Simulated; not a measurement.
Reaction (ligand exchange at the Sn–N bond): `CC(C)(C)[NH][Sn]([F])([F])[F]` + H₂S → `[F][Sn]([F])([F])[SH]` + `CC(C)(C)N`

Calculated with an electronic-structure code (gas phase, PBE0-D4/def2-TZVP geometries, no zero-point term in ΔE). CBS: MP2 limit from def2 TZ/QZ plus the TZ coupled-cluster correction, frozen cores. This one scheme is used for every species. Functionals use def2-TZVPP. B3LYP here is the variant with VWN-RPA as its local correlation; programs differ in this. HSE06 is defined as in plane-wave codes. Elements past krypton have def2 core potentials. For Sn outer-core shells are correlated without core-valence functions, which leaves a few kJ/mol of doubt a bond. Each species was taken in one conformer, which may not be the lowest.

| level | ΔE (kJ/mol) | difference from CCSD(T)/CBS |
| --- | --- | --- |
| LDA (SPW92) | -42.6 | -5.8 |
| PBE-D4 | -47.4 | -10.6 |
| revPBE-D4 | -46.0 | -9.2 |
| BLYP-D4 | -42.2 | -5.4 |
| r2SCAN-D4 | -45.7 | -8.9 |
| B97M-V | -48.2 | -11.4 |
| B3LYP-D4 | -44.0 | -7.2 |
| r2SCANh-D4 | -46.5 | -9.7 |
| r2SCAN0-D4 | -47.6 | -10.8 |
| HSE06-D4 | -48.9 | -12.1 |
| BHLYP-D4 | -44.8 | -8.0 |
| CAM-B3LYP-D4 | -41.9 | -5.1 |
| ωB97X-V | -41.8 | -5.0 |
| ωB97M-V | -43.4 | -6.6 |
| B2PLYP | -47.6 | -10.8 |
| PBE-QIDH | -46.5 | -9.7 |
| PBE | -55.2 | -18.4 |
| revPBE | -60.8 | -24.0 |
| BLYP | -57.2 | -20.4 |
| r2SCAN | -48.4 | -11.6 |
| B3LYP | -56.2 | -19.4 |
| r2SCANh | -49.4 | -12.6 |
| r2SCAN0 | -50.8 | -14.0 |
| HSE06 | -55.9 | -19.1 |
| BHLYP | -55.0 | -18.2 |
| CAM-B3LYP | -49.7 | -12.9 |
| MP2/def2-SVP | -32.1 | 4.7 |
| CCSD/def2-SVP | -35.2 | 1.6 |
| CCSD(T)/def2-SVP | -32.7 | 4.1 |
| HF/def2-TZVPP | -57.8 | -21.0 |
| MP2/def2-TZVPP | -35.3 | 1.5 |
| SCS-MP2/def2-TZVPP | -37.0 | -0.2 |
| CCSD/def2-TZVPP | -37.8 | -1.0 |
| CCSD(T)/def2-TZVPP | -35.0 | 1.8 |
| HF/def2-QZVPP | -58.3 | -21.5 |
| MP2/def2-QZVPP | -36.6 | 0.2 |
| SCS-MP2/def2-QZVPP | -38.4 | -1.6 |
| HF/CBS(def2) | -58.4 | -21.6 |
| MP2/CBS(def2) | -37.1 | -0.3 |
| CCSD/CBS(def2) | -39.6 | -2.8 |
| CCSD(T)/CBS | -36.8 | 0 |

Largest T1 diagnostic among the species: 0.015.

In def2-TZVPP, CCSD(T) changes the Hartree–Fock value by +22.8 kJ/mol (the triples alone add +2.8 kJ/mol) and MP2 changes it by +22.5 kJ/mol. The D4 term adds +12.2 kJ/mol with B3LYP and +7.3 kJ/mol with PBE0; it sums over pairs of atoms, weighted by their polarisabilities, and B3LYP, whose exchange is more repulsive, gets the larger term.

CCSD(T)/CBS has its own doubt, a few kJ/mol and more with outer-core shells, so smaller differences from it don't rank the levels.

Wall times of runs on species here (3 to 19 atoms): BLYP-D4/def2-TZVPP single point (4 runs), 0.2 to 3.2 s each on 2 to 4 threads, plus one NVIDIA H100 GPU for one of the runs; B3LYP-D4/def2-TZVPP single point (4 runs), 0.25 to 11 s each on 2 to 4 threads, plus one NVIDIA H100 GPU for one of the runs; r2SCAN0-D4/def2-TZVPP single point (4 runs), 0.55 to 7.5 s each on 2 to 4 threads, plus one NVIDIA H100 GPU for one of the runs; B97M-V/def2-TZVPP single point (4 runs), 0.55 to 14 s each on 2 to 4 threads, plus one NVIDIA H100 GPU for one of the runs; CCSD(T)/def2-QZVPP single point, 8 s on 2 threads; PBE0-D4/def2-TZVP vibrational analysis (3 runs), 2.9 s to 5.1 min each on 2 to 4 threads. The processor was AMD EPYC 7R13 (where recorded). Some hosts and some GPUs were shared, so the times are rough. The program was a development build.
